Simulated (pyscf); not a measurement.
Hydrogen shift: `[O][SiH]([OH])[F]` [doublet] → `[O][SiH]([OH])[F]` [doublet]

Gas phase, doublet surface, charge 0. Bonds broken: O3–H5. Bonds formed: O1–H5. Structures and frequencies: ωB97X-D3(BJ)/def2-SVP in PySCF. MP2 and CC: frozen core, UHF for open shells. ΔMP2 is the change of the MP2 total energy from the triple- to the quadruple-zeta basis.

Transition state (Å):

```xyz
6

O     -0.3529    -0.5912     0.6388
Si    -0.8449     0.5141    -0.5172
O     -1.3411    -0.9275    -1.2068
H     -1.8513     1.5182    -0.1608
H     -0.7907    -1.3719    -0.2025
F      0.3400     1.2748    -1.2909
```

One imaginary mode, 2090i cm⁻¹; descent along it reached the two sides named.

```json
[
 {"bond": "O3–H5", "change": "breaks", "reactant side (Å)": "0.964", "saddle": "1.228", "product side": "2.9"},
 {"bond": "O1–H5", "change": "forms", "reactant side (Å)": "2.9", "saddle": "1.228", "product side": "0.964"}
]
```

Electronic energies relative to one minimum of the reactant (kJ/mol); descent from the saddle ended in a slightly lower conformer at ωB97X-D3(BJ):

```json
[
 {"level": "ωB97X-D3(BJ)/def2-TZVP", "barrier": "126.9", "reaction energy": "0.0", "reverse barrier": "126.9"},
 {"level": "PBE/def2-TZVP", "barrier": "80.9", "reaction energy": "0.0", "reverse barrier": "80.9"},
 {"level": "r²SCAN/def2-TZVP", "barrier": "102.5", "reaction energy": "0.0", "reverse barrier": "102.5"},
 {"level": "B3LYP-D3(BJ)/def2-TZVP", "barrier": "116.0", "reaction energy": "0.0", "reverse barrier": "116.0"},
 {"level": "PBE0-D3(BJ)/def2-TZVP", "barrier": "113.1", "reaction energy": "0.0", "reverse barrier": "113.1"},
 {"level": "M06-2X/def2-TZVP", "barrier": "130.1", "reaction energy": "0.0", "reverse barrier": "130.1"},
 {"level": "ωB97M-D3(BJ)/def2-TZVP", "barrier": "126.8", "reaction energy": "0.0", "reverse barrier": "126.8"},
 {"level": "HF/def2-TZVP", "barrier": "224.7", "reaction energy": "0.0", "reverse barrier": "224.7"},
 {"level": "MP2/def2-QZVPP", "barrier": "135.5", "reaction energy": "0.0", "reverse barrier": "135.5"},
 {"level": "CCSD/def2-TZVPP", "barrier": "142.2", "reaction energy": "0.0", "reverse barrier": "142.2"},
 {"level": "CCSD(T)/def2-TZVPP", "barrier": "126.9", "reaction energy": "0.0", "reverse barrier": "126.9"},
 {"level": "CCSD(T)/def2-TZVPP + ΔMP2(QZVPP)", "barrier": "127.8", "reaction energy": "0.0", "reverse barrier": "127.8"}
]
```

With CCSD(T)/def2-TZVPP + ΔMP2(QZVPP) energies and thermal terms (ideal gas, 1 atm, RRHO with modes under 100 cm⁻¹ raised to 100, one conformer, R ln 2 for chiral ones without a mode under 150 cm⁻¹), in kJ/mol:

| T (K) | ΔH‡ | ΔG‡ | ΔH | ΔG |
|---|---|---|---|---|
| 298 | 114.8 | 120.9 | 0.0 | 0.0 |
| 600 | 112.1 | 128.2 | 0.0 | 0.0 |
| 900 | 110.2 | 136.7 | 0.0 | 0.0 |
| 1200 | 108.7 | 145.8 | 0.0 | 0.0 |

•O–SiH(OH)–F lies 96.8 kJ/mol over its isomer HO–Si•(OH)–F (electronic energy, ωB97M-D3(BJ)). One saddle was located; it need not be the lowest between these sides. The CCSD(T) − MP2 part came from the unnamed code, without density fitting, for the saddle, and from PySCF with density fitting for the reactant.
